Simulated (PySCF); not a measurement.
Here is a job for PySCF.
```python
from pyscf import gto, scf, dft

mol = gto.Mole()
mol.atom = '''
    C     2.43694489    0.24599991   -0.30426020
    O     1.06787947   -0.08317539   -0.64892013
    C     0.16072946    0.05039659    0.22502077
    O     0.02269955    0.43192784    1.31309479
    O    -1.12461938   -0.52962628   -0.47798922
    C    -2.39987934   -0.12212054    0.07904401
    H     2.48704734    0.74439182    0.66264644
    H     3.00498991   -0.68377977   -0.28605786
    H     2.81161543    0.89415888   -1.09506298
    H    -1.09425565   -0.43677101   -1.45286690
    H    -2.29199082   -0.10407468    1.16376236
    H    -2.69757343    0.86286503   -0.27868014
    H    -3.13428009   -0.87545531   -0.20205209
'''
mol.basis = 'sto-3g'
mol.charge = 1
mol.verbose = 4
mol.build()

mf = dft.RKS(mol)
mf.xc = 'blyp'
mf.disp = 'd3bjm'
mf.kernel()
```

Q: Predict the Mulliken (on the basis functions themselves) charges in atom order from BLYP-D3BJM/STO-3G (PySCF).

A: C1 -0.12, O2 -0.14, C3 0.38, O4 -0.12, O5 -0.13, C6 -0.13, H7 0.14, H8 0.15, H9 0.15, H10 0.34, H11 0.16, H12 0.14, H13 0.16

Q: Give the HOMO-LUMO gap at the level BLYP-D3BJM/STO-3G.

A: 6.90 eV

Q: Give the HOMO energy at the level BLYP-D3BJM/STO-3G.

A: -10.82 eV

Q: Estimate the nuclear repulsion energy that BLYP-D3BJM/STO-3G returns for this input.

A: 258.3735 Eh
